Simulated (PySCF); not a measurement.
PySCF input:

```python
from pyscf import gto, scf, dft

mol = gto.M(
    atom='''
    Se   -0.00864249   -0.00762434    0.27906957
    Cl    1.43397138    1.69849167   -0.18873320
    Cl   -1.41668640   -1.68324300   -0.36940595
    ''',
    basis='def2-tzvpd',
    charge=0,
    spin=2,
    verbose=4,
)

mf = dft.UKS(mol, xc='m06l').density_fit(auxbasis='def2-universal-jkfit')
mf.grids.level = 4
mf.conv_tol = 1e-9
mf.max_cycle = 100
mf.max_memory = 1500
mf.kernel()
if not mf.converged:
    mf = mf.newton()
    mf.kernel(mf.make_rdm1())
for _ in range(2):
    mo, _, stable, _ = mf.stability(return_status=True)
    if stable:
        break
    mf.kernel(mf.make_rdm1(mo, mf.mo_occ))
mf.analyze()
```

**Question.** What final total energy does it print?

**Answer.** -3321.87079 Eh (M06-L/def2-TZVPD).
